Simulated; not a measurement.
Family: bis(dithiolene) complexes. All species are isolated molecules in the gas phase. Each species was relaxed from one start; no search for lower structures was made at this level. Multiplicities of some members were assumed. In the def2 sets, heavy atoms carry core potentials.

The HOMO–LUMO gap from two functionals at the same geometries (r2SCAN-D4/def2-SVP), both: PBE-D3(BJ)/def2-SVPD and B3LYP-D3(BJ)/def2-SVPD. B3LYP has the VWN-RPA correlation part, as in Gaussian.

```
species      PBE-D3(BJ)/def2-SVPD (eV)  B3LYP-D3(BJ)/def2-SVPD (eV)
-----------  -------------------------  ---------------------------
[Au(mnt)2]-                       0.99                         2.24
[Pt(mnt)2]                        1.02                         1.79
[Ni(edt)2]                        1.20                         1.98
```

Over these rows, drawn at random from the members with no instability flagged (it was tested for open shells, ions and some series alone), PBE minus B3LYP-D3(BJ): mean -0.93 eV, from -1.25 eV to -0.77 eV.
